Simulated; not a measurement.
The gradient vanishes at this geometry of ClH5O2Si2 (point group Cs).

```xyz
10

O     -1.5848     1.2764     0.0769
Si     1.5243     0.0873     0.1412
O     -1.3647    -1.3524    -0.6749
Cl    -1.3394    -0.7413     2.1999
Si    -0.8088    -0.1549     0.3047
H     -1.3897     1.8035    -0.7023
H      1.8722     0.5122    -1.2424
H      2.0109     1.1228     1.0831
H      2.2053    -1.1993     0.4190
H     -1.1251    -1.3542    -1.6054
```
Charge 0, spin multiplicity 1.

Is this stationary point a minimum or a saddle point for B3LYP (VWN5)/def2-TZVP, restricted? Give the evidence from the Hessian.

First-order saddle, 176i cm⁻¹. Modes (cm⁻¹): 176i, 91, 112, 150, 189, 242, 264, 294, 436, 508, 525, 562, 752, 778, 874, 902, 926, 949, 951, 2193, 2227, 2236, 3862, 3865. The lowest imaginary mode moves mainly H6, H10. Stepping along it and relaxing lowers the energy by 4.19 kcal/mol: the bonds are kept (that point against this one: another conformation, Cl–Si–O–H torsions 29/68° against 172°), and the point group is then C1 (minimum). Another start of this set ends 27.0 kcal/mol lower than the final point (O[Si@H](Cl)O[SiH3]; C1).
